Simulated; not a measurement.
`[CH3][SnH]([OH])[Br]` + `C[O][Ga]([OH])[OH]` → `C[O][SnH]([OH])[Br]` + `[CH3][Ga]([OH])[OH]`  (redistribution)

Isolated molecules relaxed with PBE0-D4/def2-TZVP; ΔE leaves out vibrations. CCSD(T)/CBS adds triple-zeta CCSD(T) − MP2 to the extrapolated MP2 energy (def2 sets, frozen cores). DFT in def2-TZVPP. def2 core potentials past Kr. For Br, Ga, Sn outer-core shells are correlated without core-valence functions, which leaves a few kJ/mol of doubt a bond. Scalar relativity is left out up to krypton. One conformer a species, not always the lowest.

`[CH3][SnH]([OH])[Br]`:

Cartesian coordinates in Å:
```
C 0.339 0.015 1.442
Sn 0.186 -0.209 -0.656
O -1.734 -0.138 -1.030
Br 1.205 1.765 -1.780
H 1.386 0.041 1.739
H -0.146 0.949 1.721
H -0.164 -0.819 1.932
H 0.873 -1.579 -1.408
H -1.945 -0.024 -1.960
```

`C[O][Ga]([OH])[OH]`:

Cartesian coordinates in Å:
```
C 0.110 -0.596 -1.700
O 0.681 -0.651 -0.411
Ga 0.031 0.263 0.956
O -1.393 1.293 0.710
O 0.795 0.151 2.552
H 0.857 -0.240 -2.416
H -0.204 -1.600 -2.005
H -0.761 0.066 -1.759
H -1.672 1.748 1.508
H 1.556 -0.435 2.565
```

`C[O][SnH]([OH])[Br]`:

Z-matrix (Å, degrees):
```
C
O 1 1.410
H 1 1.093 2 107.7
H 1 1.097 2 112.1 3 118.7
H 1 1.096 2 112.4 3 -119.0
Sn 2 1.947 1 122.5 3 170.7
Br 6 2.474 2 106.1 1 -41.3
O 6 1.939 2 104.2 1 -158.2
H 6 1.694 2 115.7 1 82.6
H 8 0.961 6 112.7 2 43.5
```

`[CH3][Ga]([OH])[OH]`:

```xyz
9

C     1.306   -0.884   -0.018
Ga   -0.299    0.207    0.006
O    -0.239    1.956   -0.373
O    -1.895   -0.500    0.407
H     2.190   -0.260   -0.147
H     1.256   -1.601   -0.839
H     1.393   -1.446    0.913
H    -1.081    2.413   -0.340
H    -2.631    0.115    0.391
```

```csv
level,ΔE (kJ/mol)
PBE-D4,14.4
PBE0-D4,20.2
HF/def2-TZVPP,32.1
CCSD/CBS(def2),18.9
```

(1) What does CCSD(T)/CBS give? (An estimate is asked.)

Largest T1 diagnostic among the species: 0.014.

## Answers

(1) Computed: +17.0 kJ/mol. The listed levels differ from it by -2.6, 3.2, 15.1, 1.9 kJ/mol.

In def2-TZVPP, CCSD(T) changes the Hartree–Fock value by −5.1 kJ/mol (the triples alone add −1.9 kJ/mol) and MP2 changes it by −3.7 kJ/mol. From PBE to PBE0 (25 % exact exchange), in def2-TZVPP and without D4, ΔE moves by +5.7 kJ/mol.

CCSD(T)/CBS has its own doubt, a few kJ/mol and more with outer-core shells, so smaller differences from it don't rank the levels.

Wall times of runs on species here (9 to 10 atoms): PBE-D4/def2-TZVPP single point (4 runs), 1.4 to 5 s each on 2 to 4 threads; PBE0-D4/def2-TZVPP single point (4 runs), 1.8 to 7 s each on 2 to 4 threads; CCSD(T)/def2-TZVPP single point (4 runs), 3.6 s to 2.2 min each on 2 to 4 threads, plus one NVIDIA H100 GPU for 2 of the runs; PBE0-D4/def2-TZVP relaxation (4 runs), 11 s to 1.7 min each on 2 to 4 threads, plus one NVIDIA H100 GPU for 2 of the runs; PBE0-D4/def2-TZVP vibrational analysis (2 runs), 69 s to 2 min each on 4 threads. They ran on AMD EPYC 7R13 or Intel Xeon Platinum 8488C. The hosts and some GPUs were shared with other jobs. The program was a development build.
